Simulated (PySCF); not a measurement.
ThH₅⁻, singlet: data card

Method: PySCF, PBE0, basis Th Stuttgart RSC 1997 with ECP60, H def2-TZVP (scalar-relativistic core potentials, no spin–orbit coupling, density fitting).

The structure is a minimum.

```xyz
6
charge -1 multiplicity 1, angstrom
Th    0.0000    0.0000    0.0056
H     0.0000    0.0000    2.1776
H     1.9518    0.0000   -0.8641
H     0.0000    1.9518   -0.8641
H    -1.9518    0.0000   -0.8641
H     0.0000   -1.9518   -0.8641
```

* Point group: C4v
* Bond lengths: Th–H 2.137 Å (×4), Th–H 2.172 Å
* Bond angles: H–Th–H 80.5° (×4), H–Th–H 114.0° (×4), H–Th–H 132.0° (×2)
* Highest occupied level: -2.07 eV
* Zero-point energy: 57.8 kJ/mol
* Principal quadrupole moments (Buckingham, traceless) about the centre of mass: -0.60, 0.30, 0.30 D Å
* Dipole moment about the centre of mass: 2.77 D
* Rotational constants: 1.098, 1.089, 1.089 cm⁻¹
* Entropy at 298.15 K and 1 bar: 275.5 J/(mol K)
* Heat capacity Cp at 298.15 K: 76.2 J/(mol K)
* Rotational symmetry number: 4
* Principal polarisabilities: 84.5, 88.9, 88.9 bohr³
* Enthalpy at 298.15 K above 0 K: 15.32 kJ/mol
* Lowest empty level: 2.71 eV

Harmonic modes (masses in u: Th 232.038, H 1.008):
```json
{"symmetry": "e", "ω (cm⁻¹)": "270", "IR (km/mol, summed over degenerate members)": "419"}
{"symmetry": "b1", "ω (cm⁻¹)": "387", "IR (km/mol, summed over degenerate members)": "0.0"}
{"symmetry": "e", "ω (cm⁻¹)": "531", "IR (km/mol, summed over degenerate members)": "223"}
{"symmetry": "a1", "ω (cm⁻¹)": "547", "IR (km/mol, summed over degenerate members)": "160"}
{"symmetry": "b2", "ω (cm⁻¹)": "588", "IR (km/mol, summed over degenerate members)": "0.0"}
{"symmetry": "b1", "ω (cm⁻¹)": "1258", "IR (km/mol, summed over degenerate members)": "0.0"}
{"symmetry": "a1", "ω (cm⁻¹)": "1261", "IR (km/mol, summed over degenerate members)": "1196"}
{"symmetry": "e", "ω (cm⁻¹)": "1290", "IR (km/mol, summed over degenerate members)": "2793"}
{"symmetry": "a1", "ω (cm⁻¹)": "1437", "IR (km/mol, summed over degenerate members)": "137"}
```

In C4v the vibrations span 3e + 2b1 + 3a1 + b2. The b1, b2 modes carry no infrared intensity, as symmetry demands.

Charges (e):
```csv
atom,Mulliken,Löwdin,polar tensor,Mayer order to Th1
Th1,0.08,-0.18,1.65,–
H2,-0.25,-0.19,-0.55,0.93
"H3,4,5,6",-0.21,-0.16,-0.53,0.94
```

Mulliken populations on Th1 (electrons outside its core potential): s 4.70, p 12.59, d 12.25, f 0.38.

Formally Th is in oxidation state +4, with 0 electrons left for the f, d and s shells; the Mulliken f population is 0.38.

Other isomers or separated fragments may lie lower. The lowest empty level of this anion is unbound, so it and the gap depend on the basis. The basis has no diffuse functions, which an anion would want. No spin–orbit coupling is included, which matters more the heavier the element.

The final relaxation and frequency run took roughly 5 core-minutes on a shared host.
